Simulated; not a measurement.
Start from `C[N]([GeH3])C(C)(C)C` and change one atom or group to get `CC(C)(C)O[Si]Cl`.

PBE0-D4/def2-TZVP geometries, multiplicity 1. Each molecule was computed in one conformer, which needn't be the lowest.

Scalar relativity is left out up to krypton.

```
                                        property  `C[N]([GeH3])C(C)(C)C`
             HOMO energy (B3LYP/def2-TZVPP) / eV                   -5.88
           HOMO–LUMO gap (B3LYP/def2-TZVPP) / eV                    6.38
            HOMO–LUMO gap (PBE0/def2-TZVPP) / eV                    6.85
  size of the dipole moment (PBE/def2-TZVPP) / D                    0.72
           LUMO energy (ωB97M-V/def2-TZVPP) / eV                    2.30
size of the dipole moment (B3LYP/def2-TZVPP) / D                    0.71
```

(1) What does the change do to each property? (Estimate.)

## Answers

(1) The program gave:
```tsv
property	`CC(C)(C)O[Si]Cl`	shift
HOMO energy (B3LYP/def2-TZVPP) / eV	-7.01	-1.13
HOMO–LUMO gap (B3LYP/def2-TZVPP) / eV	5.11	-1.27
HOMO–LUMO gap (PBE0/def2-TZVPP) / eV	5.47	-1.38
size of the dipole moment (PBE/def2-TZVPP) / D	2.40	1.68
LUMO energy (ωB97M-V/def2-TZVPP) / eV	0.26	-2.04
size of the dipole moment (B3LYP/def2-TZVPP) / D	2.35	1.64
```

With PBE0 the HOMO falls by 1.12 eV and the LUMO falls by 2.50 eV, so the gap narrows by about 1.38 eV. PBE moves the HOMO by -1.32 eV and ωB97M-V by -0.91 eV. Dipoles are sizes alone; their direction can turn.

B3LYP here is the variant with VWN-RPA as its local correlation; programs differ in this.

Positive LUMOs are unbound, so they and the gaps depend on the basis.

Wall times of runs on species here (16 to 22 atoms): PBE0-D4/def2-TZVPP single point (2 runs), 2.6 to 19 s each on one NVIDIA H100 GPU, with 2 to 5 threads; PBE0-D4/def2-TZVP vibrational analysis, 2.6 min on one NVIDIA H100 GPU, with 2 threads. The processor was AMD EPYC 7R13. The hosts and some GPUs were shared, and the program was a development build.
